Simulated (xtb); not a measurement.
xtb input (GFN2-xTB):

```bash
xtb mol.xyz --gfn 2 --sp --chrg -1 --uhf 1
```
mol.xyz:
```
3

Si    -0.00084749    -0.02387759    -0.79962295
C      0.63117427     0.02625407     0.93227340
C     -0.62919679     0.02946031     0.93351348
```

Output:

```
           -------------------------------------------------
          |                Calculation Setup                |
           -------------------------------------------------

           -------------------------------------------------
          |                 G F N 2 - x T B                 |
           -------------------------------------------------

        Reference                      10.1021/acs.jctc.8b01176
      * Hamiltonian:
        H0-scaling (s, p, d)           1.850000    2.230000    2.230000
        zeta-weighting                 0.500000
      * Dispersion:
        s8                             2.700000
        a1                             0.520000
        a2                             5.000000
        s9                             5.000000
      * Repulsion:
        kExp                           1.500000    1.000000
        rExp                           1.000000
      * Coulomb:
        alpha                          2.000000
        third order                    shell-resolved
        anisotropic                    true
        a3                             3.000000
        a5                             4.000000
        cn-shift                       1.200000
        cn-exp                         4.000000
        max-rad                        5.000000

          ...................................................
          :                      SETUP                      :
          :.................................................:
          :  # basis functions                  18          :
          :  # atomic orbitals                  17          :
          :  # shells                            7          :
          :  # electrons                        13          :
          :  max. iterations                   250          :
          :  Hamiltonian                  GFN2-xTB          :
          :  restarted?                      false          :
          :  GBSA solvation                  false          :
          :  PC potential                    false          :
          :  electronic temp.          300.0000000     K    :
          :  accuracy                    1.0000000          :
          :  -> integral cutoff          0.2500000E+02      :
          :  -> integral neglect         0.1000000E-07      :
          :  -> SCF convergence          0.1000000E-05 Eh   :
          :  -> wf. convergence          0.1000000E-03 e    :
          :  Broyden damping             0.4000000          :
          :  net charge                         -1          :
          :  unpaired electrons                  1          :
          ...................................................

 iter      E             dE          RMSdq      gap      omega  full diag
   1     -5.7171243 -0.571712E+01  0.235E+01    0.32       0.0  T
   2     -5.7214318 -0.430745E-02  0.123E+01    1.83       1.0  T
   3     -5.7804947 -0.590629E-01  0.147E+01    0.71       1.0  T
   4     -5.9355139 -0.155019E+00  0.563E+00    1.37       1.0  T
   5     -5.9419039 -0.639003E-02  0.526E+00    1.33       1.0  T
   6     -5.9491916 -0.728775E-02  0.315E+00    1.29       1.0  T
   7     -5.9567431 -0.755149E-02  0.170E+00    1.19       1.0  T
   8     -5.9566702  0.728837E-04  0.102E+00    1.19       1.0  T
   9     -5.9572496 -0.579340E-03  0.484E-01    1.17       1.0  T
  10     -5.9572381  0.114432E-04  0.358E-01    1.17       1.0  T
  11     -5.9572596 -0.214511E-04  0.396E-02    1.16       1.5  T
  12     -5.9572597 -0.994374E-07  0.144E-02    1.16       4.0  T
  13     -5.9572598 -0.860159E-07  0.504E-03    1.16      11.4  T
  14     -5.9572598 -0.265665E-07  0.191E-03    1.16      30.2  T
  15     -5.9572598 -0.138576E-08  0.118E-03    1.16      48.8  T
  16     -5.9572598 -0.454897E-09  0.130E-04    1.16     445.8  T
  17     -5.9572598 -0.244249E-11  0.644E-05    1.16     895.9  T

   *** convergence criteria satisfied after 17 iterations ***

         #    Occupation            Energy/Eh            Energy/eV
      -------------------------------------------------------------
         1        2.0000           -0.3161971              -8.6042
         2        2.0000           -0.1725302              -4.6948
         3        2.0000           -0.1193609              -3.2480
         4        2.0000           -0.0528407              -1.4379
         5        2.0000           -0.0182680              -0.4971
         6        1.9997            0.0230502               0.6272
         7        1.0003            0.0383091               1.0424 (HOMO)
         8                          0.0809963               2.2040 (LUMO)
         9                          0.1710406               4.6543
        10                          0.1932676               5.2591
        11                          0.2276848               6.1956
        12                          0.2890614               7.8658
       ...                                ...                  ...
        17                          1.1331553              30.8347
      -------------------------------------------------------------
                  HL-Gap            0.0426872 Eh            1.1616 eV
             Fermi-level            0.0451662 Eh            1.2290 eV

 SCC (total)                   0 d,  0 h,  0 min,  0.003 sec
 SCC setup                      ...        0 min,  0.000 sec (  2.844%)
 Dispersion                     ...        0 min,  0.000 sec (  0.903%)
 classical contributions        ...        0 min,  0.000 sec (  0.639%)
 integral evaluation            ...        0 min,  0.000 sec ( 12.964%)
 iterations                     ...        0 min,  0.002 sec ( 65.519%)
 molecular gradient             ...        0 min,  0.000 sec ( 14.538%)
 printout                       ...        0 min,  0.000 sec (  2.254%)

         :::::::::::::::::::::::::::::::::::::::::::::::::::::
         ::                     SUMMARY                     ::
         :::::::::::::::::::::::::::::::::::::::::::::::::::::
         :: total energy              -5.845322892411 Eh    ::
         :: gradient norm              0.213704965657 Eh/a0 ::
         :: HOMO-LUMO gap              1.161579153353 eV    ::
         ::.................................................::
         :: SCC energy                -5.957259808193 Eh    ::
         :: -> isotropic ES            0.186801405682 Eh    ::
         :: -> anisotropic ES          0.001262551378 Eh    ::
         :: -> anisotropic XC         -0.008294046016 Eh    ::
         :: -> dispersion             -0.001799486104 Eh    ::
         :: repulsion energy           0.111936915783 Eh    ::
         :: add. restraining           0.000000000000 Eh    ::
         :: total charge              -1.000000000000 e     ::
         :::::::::::::::::::::::::::::::::::::::::::::::::::::

           -------------------------------------------------
          |                Property Printout                |
           -------------------------------------------------

    * Orbital Energies and Occupations

         #    Occupation            Energy/Eh            Energy/eV
      -------------------------------------------------------------
         1        2.0000           -0.3161971              -8.6042
         2        2.0000           -0.1725302              -4.6948
         3        2.0000           -0.1193609              -3.2480
         4        2.0000           -0.0528407              -1.4379
         5        2.0000           -0.0182680              -0.4971
         6        1.9997            0.0230502               0.6272
         7        1.0003            0.0383091               1.0424 (HOMO)
         8                          0.0809963               2.2040 (LUMO)
         9                          0.1710406               4.6543
Note: The following floating-point exceptions are signalling: IEEE_DENORMAL
normal termination of xtb
        10                          0.1932676               5.2591
        11                          0.2276848               6.1956
        12                          0.2890614               7.8658
        13                          0.3200096               8.7079
        14                          0.3540633               9.6346
        15                          0.5675547              15.4440
        16                          0.8841161              24.0580
        17                          1.1331553              30.8347
      -------------------------------------------------------------
                  HL-Gap            0.0426872 Eh            1.1616 eV
             Fermi-level            0.0451662 Eh            1.2290 eV

     #   Z          covCN         q      C6AA      α(0)
     1  14 Si       1.762    -0.152   212.895    31.010
     2   6 C        1.862    -0.424    45.182    10.857
     3   6 C        1.862    -0.424    45.182    10.857

 Mol. C6AA /au·bohr⁶  :        771.104245
 Mol. C8AA /au·bohr⁸  :      37623.481600
 Mol. α(0) /au        :         52.724761

Wiberg/Mayer (AO) data.
largest (>0.10) Wiberg bond orders for each atom

 ---------------------------------------------------------------------------
     #   Z sym  total        # sym  WBO       # sym  WBO       # sym  WBO
 ---------------------------------------------------------------------------
     1  14 Si   2.199 --     2 C    1.100     3 C    1.100
     2   6 C    3.181 --     3 C    2.081     1 Si   1.100
     3   6 C    3.181 --     2 C    2.081     1 Si   1.100
 ---------------------------------------------------------------------------

Topologies differ in total number of bonds
Writing topology from bond orders to xtbtopo.mol

molecular dipole:
                 x           y           z       tot (Debye)
 q only:       -0.001      -0.038      -1.264
   full:       -0.001      -0.019      -0.631       1.606
molecular quadrupole (traceless):
                xx          xy          yy          xz          yz          zz
 q only:        0.290       0.004       2.090      -0.003      -0.134      -2.380
  q+dip:        0.587       0.007       3.397      -0.005      -0.221      -3.984
   full:       -0.852       0.020       6.977      -0.006      -0.392      -6.124

           -------------------------------------------------
          | TOTAL ENERGY               -5.845322892411 Eh   |
          | GRADIENT NORM               0.213704965657 Eh/α |
          | HOMO-LUMO GAP               1.161579153353 eV   |
           -------------------------------------------------

------------------------------------------------------------------------
------------------------------------------------------------------------
 total:
 SCF:
```
